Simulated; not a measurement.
Rn V, 82 electrons, occupied as [Hg] 6p2. Calculated with a radial shooting solver on a logarithmic mesh with Libxc functionals: Dirac Kohn-Sham, relativistic LDA (MacDonald-Vosko exchange, VWN5 correlation), spin-unpolarised, spherical densities, finite nucleus; open shells fill j = l - 1/2 first; Fermi nuclear charge, rms radius 5.6915 fm.

X-ray form factor f0, the Fourier transform of the density (f0(0) = 82):

sin(theta)/lambda (1/angstrom)  f0 (electrons)
0.05                                    81.251
0.1                                     79.142
0.15                                    76.026
0.2                                     72.334
0.25                                    68.447
0.3                                     64.622
0.4                                     57.624
0.5                                     51.638
0.6                                     46.555
0.8                                     38.503
1                                       32.352
1.25                                    26.285
1.5                                     21.663
2                                       16.136

Timing: the run behind this needed 0.18 s (wall time) on one thread (processor not recorded).
